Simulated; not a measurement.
Reactions of BH4NSe (`NB[SeH]`).

Gas-phase electronic energies from the program, PBE0-D4/def2-TZVP geometries. CCSD(T)/CBS adds triple-zeta CCSD(T) − MP2 to the extrapolated MP2 energy (def2 sets, frozen cores). This one scheme is used for every species. Double bonds are as drawn, so ΔE can hold a change between cis and trans. Functionals use def2-TZVPP. For Br, Se outer-core shells are correlated without core-valence functions, which leaves a few kJ/mol of doubt a bond. Scalar relativity is left out up to krypton. One conformer a species, not always the lowest. Close contacts that the SMILES don't draw, and that count in the energies: Se···Al 2.72 Å in `[OH][AlH][CH2][SeH]`.

| reaction | ωB97X-V (kJ/mol) | CCSD/CBS(def2) (kJ/mol) | CCSD(T)/CBS(def2) (kJ/mol) |
| --- | --- | --- | --- |
| `NB[SeH]` + `[OH][AlH][CH2][SeH]` → `[OH][AlH][BH][SeH]` + `NC[SeH]` | 218 | 221 | 220 |
| `NB[SeH]` + `CBN` → `CBNBN` + H₂Se | -16 | -15 | -14 |
| `NB[SeH]` + `B[SiH](C)[SiH3]` → `C[SiH]([SiH3])BN` + `B[SeH]` | -34 | -33 | -36 |
| `NB[SeH]` + `CC(=N)CBr` → `CC(=N)C[SeH]` + `NBBr` | -31 | -32 | -31 |
| `NB[SeH]` + `CBr` → `NBCBr` + H₂Se | 45 | 46 | 46 |
| `NB[SeH]` + `COCO` → `COC(O)[SeH]` + `BN` | 110 | 115 | 112 |
| `NB[SeH]` + `B/C=C(\C)S` → `C/C(S)=C\[SeH]` + `BBN` | 164 | 167 | 168 |
| `NB[SeH]` + `FB(F)F` → `FB[SeH]` + `NB(F)F` | 12 | 15 | 15 |
| `NB[SeH]` + `BF` → `FB[SeH]` + `BN` | -14 | -12 | -13 |
| `NB[SeH]` + `[SiH3][SiH2][SiH3]` → `NB[Se][SiH3]` + `[SiH3][SiH3]` | -48 | -52 | -52 |

Largest T1 diagnostic: 0.014, for `[OH][AlH][BH][SeH]`.

Wall times of runs on species here (3 to 15 atoms): PBE0-D4/def2-TZVPP single point (28 runs), 0.3 to 5.5 s each; PBE0-D4/def2-TZVP vibrational analysis (23 runs), 2.1 s to 5 min each. They ran on 2 to 4 threads of various AMD EPYC, Arm Neoverse and Intel Xeon processors (where recorded). Some hosts were shared with other jobs. The program was a development build.
